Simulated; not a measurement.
System: SiHI, charge 0, singlet. Like other halosilylenes, it has a singlet ground state. SiHI (SMILES [SiH]I).
B3LYP-D3(BJ)/def2-TZVP minimum from the program:
```
Si
H 1 1.5224
I 1 2.4896 2 93.26
```
Charge 0, spin multiplicity 1.

Total energies in def2-QZVPP, 12 correlated electrons, 14 frozen orbitals. Radicals and triplets start from unrestricted determinants; spin-orbit coupling is neglected. Correlated methods leave the cores frozen (noble-gas shells, and filled d and f shells in the p block). Past Kr the def2 sets carry scalar-relativistic core potentials. Spin-orbit terms, left out, reach several kcal/mol for Br and I, and more for heavier atoms. The restricted determinant of HISi ([SiH]I, singlet) is unstable towards broken spin symmetry. UCCSD(T) starts from the broken-symmetry determinant (⟨S²⟩ = 0.29), all other rows from the restricted one.

```csv
method,program,energy (Eh),minus CCSDT(Q) (mEh)
HF,unnamed code,-586.18010,311.35
MP2,unnamed code,-586.44525,46.20
CCSD,unnamed code,-586.47487,16.58
CCSD(T),unnamed code,-586.48944,2.01
UCCSD(T),unnamed code,-586.48924,2.21
CCSDT(Q),unnamed code,-586.49145,0.00
```

Rough core times of the program's runs on a shared machine: CCSD(T) 50 s, UCCSD(T) 4 min, CCSDT(Q) 2 h.
